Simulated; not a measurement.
Cost and result for the atomization energy of C3H9AsBNZn, SMILES `CB1[CH2][Zn][N](C)[AsH]1` (16 atoms, 16 bonds).

```xyz
16

C     1.088    2.132    1.123
B     0.178    1.268    0.180
C     0.024    1.555   -1.313
Zn    0.236   -0.407   -1.630
N    -0.648   -1.532   -0.475
C    -1.012   -2.913   -0.318
As   -0.712   -0.420    1.025
H     0.664    3.140    1.213
H     1.233    1.734    2.129
H     2.076    2.270    0.666
H     0.635    2.325   -1.776
H    -0.989    1.541   -1.732
H    -1.137   -3.385   -1.298
H    -1.966   -3.015    0.216
H    -0.268   -3.504    0.236
H     0.596   -0.787    1.754
```

The species carries charge 0 and has multiplicity 1. For Zn the d shell is correlated and the shells below it are frozen. Correlated methods include outer-core shells of As, which these sets cover unevenly. Scalar relativity is left out up to krypton. All single points use the PBE0-D4/def2-TZVP geometry. Program: an electronic-structure code. All runs use 2 threads of an AMD EPYC 7R13 on a shared host and a share of an NVIDIA H100 80 GB. Times are those of one run each, without the atoms' runs, and a repeat can differ threefold. Electronic energies, without spin–orbit coupling; frozen cores. CCSD(T)/CBS adds CCSD(T) − MP2 in def2-TZVPP to the MP2 limit, and its time is that of the two runs behind it. T1 = 0.017. With those shells the extrapolation isn't a true limit. B3LYP takes the VWN-RPA correlation (the form of Gaussian; ORCA's B3LYP/G).

CCSD(T)/CBS is a level of theory with its own doubt, some kJ/mol a heavy atom from the limit and from the frozen cores, so smaller differences don't rank the functionals.

```json
{"level": "BLYP-D4/def2-TZVPP", "functions": "393", "wall time": "16 s"}
{"level": "PBE0-D4/def2-TZVPP", "functions": "393", "wall time": "17 s"}
{"level": "CAM-B3LYP-D4/def2-TZVPP", "functions": "393", "wall time": "18 s"}
{"level": "LDA (SPW92)/def2-TZVPP", "functions": "393", "wall time": "18 s"}
{"level": "B97M-V/def2-TZVPP", "functions": "393", "wall time": "18 s"}
{"level": "B3LYP-D4/def2-TZVPP (with forces)", "functions": "393", "wall time": "18 s"}
{"level": "B2PLYP/def2-TZVPP", "functions": "393", "wall time": "19 s"}
{"level": "r2SCAN-D4/def2-TZVPP (with forces)", "functions": "393", "wall time": "19 s"}
{"level": "ωB97X-V/def2-TZVPP", "functions": "393", "wall time": "25 s"}
{"level": "CCSD(T)/def2-SVP", "functions": "178", "wall time": "25 s"}
{"level": "MP2/def2-QZVPP", "functions": "744", "wall time": "26 s"}
{"level": "CCSD(T)/def2-TZVPP", "functions": "393", "wall time": "65 s"}
{"level": "CCSD(T)/CBS(def2)", "functions": "–", "wall time": "91 s"}
```

(1) What atomization energy does each give, and how far from CCSD(T)/CBS? (Estimate.)

Results:

(1) The calculation gave: 
| level | atomization (kcal/mol) | difference from CCSD(T)/CBS | per bond |
| --- | --- | --- | --- |
| BLYP-D4/def2-TZVPP | 1331.3 | 3.3 | 0.2 |
| PBE0-D4/def2-TZVPP | 1343.7 | 15.7 | 1.0 |
| CAM-B3LYP-D4/def2-TZVPP | 1337.4 | 9.4 | 0.6 |
| LDA (SPW92)/def2-TZVPP | 1542.7 | 214.7 | 13.4 |
| B97M-V/def2-TZVPP | 1337.6 | 9.6 | 0.6 |
| B3LYP-D4/def2-TZVPP (with forces) | 1333.2 | 5.2 | 0.3 |
| B2PLYP/def2-TZVPP | 1316.5 | -11.5 | -0.7 |
| r2SCAN-D4/def2-TZVPP (with forces) | 1342.2 | 14.2 | 0.9 |
| ωB97X-V/def2-TZVPP | 1339.2 | 11.2 | 0.7 |
| CCSD(T)/def2-SVP | 1255.3 | -72.7 | -4.5 |
| MP2/def2-QZVPP | 1336.5 | 8.5 | 0.5 |
| CCSD(T)/def2-TZVPP | 1295.2 | -32.8 | -2.0 |
| CCSD(T)/CBS(def2) | 1328.0 | 0.0 | 0.0 |

In def2-TZVPP, CCSD(T) changes the Hartree–Fock value by +354.9 kcal/mol (the triples alone add +24.2 kcal/mol) and MP2 changes it by +376.6 kcal/mol; breaking electron pairs costs correlation energy, which Hartree–Fock lacks. Leaving LDA and LC-ωPBE aside and taking each functional with its dispersion term where it has one, the values, not all of them listed here, spread over 72.3 kcal/mol, from BHLYP-D4 to PBE-D4. LDA lies +186.2 kcal/mol from PBE without D4, its usual overbinding. At CCSD(T), def2-SVP lies −72.7 kcal/mol from the extrapolated value and def2-TZVPP −32.9 kcal/mol: correlation converges slowly with the basis, and small sets miss more of it in the bonded molecule than in its fragments.
